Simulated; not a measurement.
`SC[SiH2][SbH2]` + BH₃ → `[SbH3]` + `B[SiH2]CS`  (redistribution)

Isolated molecules relaxed with PBE0-D4/def2-TZVP; ΔE leaves out vibrations. CBS: MP2 limit from def2 TZ/QZ plus the TZ coupled-cluster correction, frozen cores. This one scheme is used for every species. Functionals use def2-TZVPP. Elements past krypton have def2 core potentials. For Sb outer-core shells are correlated without core-valence functions, which leaves a few kJ/mol of doubt a bond. One conformer a species, not always the lowest.

```csv
level,ΔE (kJ/mol)
PBE-D4,53.9
PBE0-D4,56.4
B2PLYP,56.9
SCS-MP2/def2-QZVPP,66.3
```

Q: What does CCSD(T)/CBS give? (Estimate.)

A: The calculation gave: +62.2 kJ/mol. The listed levels differ from it by -8.3, -5.8, -5.3, 4.1 kJ/mol.

Largest T1 diagnostic among the species: 0.014.

The D4 term adds +7.1 kJ/mol with B3LYP and +4.1 kJ/mol with PBE0; it sums over pairs of atoms, weighted by their polarisabilities, and B3LYP, whose exchange is more repulsive, gets the larger term. In def2-TZVPP, CCSD(T) changes the Hartree–Fock value by +3.1 kJ/mol (the triples alone add +2.2 kJ/mol) and MP2 changes it by +16.6 kJ/mol.

B3LYP here is the variant with VWN-RPA as its local correlation; programs differ in this.

CCSD(T)/CBS has its own doubt, a few kJ/mol and more with outer-core shells, so smaller differences from it don't rank the levels.

Wall times of runs on species here (4 to 11 atoms): PBE-D4/def2-TZVPP single point (4 runs), 0.4 to 5 s each; CCSD(T)/def2-TZVPP single point (4 runs), 0.85 s to 10 min each. They ran on 2 to 4 threads of Arm Neoverse V1 (where recorded). Some hosts were shared with other jobs. The program was a development build.
